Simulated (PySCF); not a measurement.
# Orbital picture of GeAt⁺

RHF at R = 2.502 Å; PySCF, scalar-relativistic core potentials, basis sets Ge def2-SVP, At def2-SVP with ECP60. State: ¹Σ⁺ (singlet), closed shell. Only the outer orbitals are listed, counted within each symmetry, core potentials removing the inner ones.

```json
{"orbital": "10σ", "occ.": "2", "ε (eV)": "-32.11", "on Ge (%)": "8", "main shells (%)": "91 At s"}
{"orbital": "11σ", "occ.": "2", "ε (eV)": "-22.91", "on Ge (%)": "76", "main shells (%)": "76 Ge s, 16 At p"}
{"orbital": "12σ", "occ.": "2", "ε (eV)": "-16.22", "on Ge (%)": "50", "main shells (%)": "49 At p, 34 Ge p, 15 Ge s"}
{"orbital": "6π", "occ.": "2", "ε (eV)": "-15.68", "on Ge (%)": "11", "main shells (%)": "88 At p, 10 Ge p"}
{"orbital": "6π", "occ.": "2", "ε (eV)": "-15.68", "on Ge (%)": "11", "main shells (%)": "88 At p, 10 Ge p"}
{"orbital": "7π", "occ.": "0", "ε (eV)": "-6.04", "on Ge (%)": "89", "main shells (%)": "89 Ge p, 10 At p"}
{"orbital": "7π", "occ.": "0", "ε (eV)": "-6.04", "on Ge (%)": "89", "main shells (%)": "89 Ge p, 10 At p"}
{"orbital": "13σ", "occ.": "0", "ε (eV)": "-3.07", "on Ge (%)": "69", "main shells (%)": "67 Ge p, 33 At p"}
```

Question: Which are the highest filled and the lowest empty level, where do they sit, and how wide is the gap?

Answer: Highest filled 6π at -15.68 eV (in %: 88 At p, 10 Ge p); lowest empty 7π at -6.04 eV (in %: 89 Ge p, 10 At p); the gap at RHF is 9.64 eV.

- bond order (Mayer): 1.68
- ⟨S²⟩: 0.000
- charge on Ge (Mulliken, basis-dependent): 0.86
- charge on Ge (Löwdin, basis-dependent): 0.66
- dipole moment (positive dipole points towards At; it is taken about the centre of mass and depends on that origin): -5.17 D
- polarisability along the bond: 89.3 bohr³
- polarisability across the bond: 35.1 bohr³

Spin–orbit coupling is left out, which matters for elements this heavy, above all for dissociation energies.
